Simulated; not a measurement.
Reactions of BFH₄SeSi, SMILES `FB([SiH3])[SeH]`.

Isolated molecules relaxed with PBE0-D4/def2-TZVP; ΔE leaves out vibrations. CCSD(T)/CBS is the MP2 limit (def2-TZVPP, def2-QZVPP) plus CCSD(T) − MP2 in def2-TZVPP, frozen cores. This one scheme is used for every species. DFT in def2-TZVPP. def2 core potentials past Kr. For Br, Ga, Ge, Se, Sn outer-core shells are correlated without core-valence functions, which leaves a few kJ/mol of doubt a bond. Scalar relativity is left out up to krypton. One conformer a species, not always the lowest.

```
                                                                    reaction  PBE-D4 (eV)  ωB97X-V (eV)  HF/CBS(def2) (eV)  CCSD(T)/CBS(def2) (eV)
       `FB([SiH3])[SeH]` + `ClC[SiH2]Br` → `FB([SiH3])Br` + `ClC[SiH2][SeH]`         0.15          0.16               0.14                    0.15
    `FB([SiH3])[SeH]` + `[OH][SnH2][Cl]` → `[Cl][SnH2][SeH]` + `OB(F)[SiH3]`        -1.30         -1.34              -1.53                   -1.33
                       `FB([SiH3])[SeH]` + `NCS` → `[SiH3]CS` + `NB(F)[SeH]`        -1.92         -2.06              -2.19                   -2.08
               `FB([SiH3])[SeH]` + `F[SiH2]P` → `F[SiH2]P[SiH3]` + `FB[SeH]`        -0.44         -0.46              -0.49                   -0.49
       `FB([SiH3])[SeH]` + `O=C[SiH2]CS` → `O=CB(F)[SiH3]` + `SC[SiH2][SeH]`         0.24          0.11              -0.04                    0.11
   `FB([SiH3])[SeH]` + `C[O][GeH2][CH3]` → `C[O][GeH2][SeH]` + `CB(F)[SiH3]`        -0.09         -0.11              -0.20                   -0.04
           `FB([SiH3])[SeH]` + `[OH][GeH3]` → `[OH][GeH2][SeH]` + `FB[SiH3]`         0.18          0.11              -0.02                    0.14
                   `FB([SiH3])[SeH]` + `NB(O)O` → `NB(O)O[SiH3]` + `FB[SeH]`        -0.88         -1.12              -1.44                   -1.13
`FB([SiH3])[SeH]` + `C[O][GeH2][CH3]` → `C[O][GeH]([CH3])[SeH]` + `FB[SiH3]`         0.17          0.10               0.03                    0.12
      `FB([SiH3])[SeH]` + `[OH][GaH][SH]` → `[SiH3][O][GaH][SH]` + `FB[SeH]`        -1.00         -1.23              -1.58                   -1.26
```

Largest T1 diagnostic: 0.015, for `O=CB(F)[SiH3]`.

Wall-clock times of runs on species here (5 to 13 atoms): PBE-D4/def2-TZVPP single point (27 runs), 0.4 to 12 s each on 2 to 4 threads, plus one NVIDIA H100 GPU for one of the runs; PBE0-D4/def2-TZVP vibrational analysis (21 runs), 11 s to 3.7 min each on 2 to 4 threads, plus one NVIDIA H100 GPU for one of the runs. They ran on various AMD EPYC, Arm Neoverse and Intel Xeon processors (where recorded). Some hosts and some GPUs were shared, so the times are rough. The program was a development build.
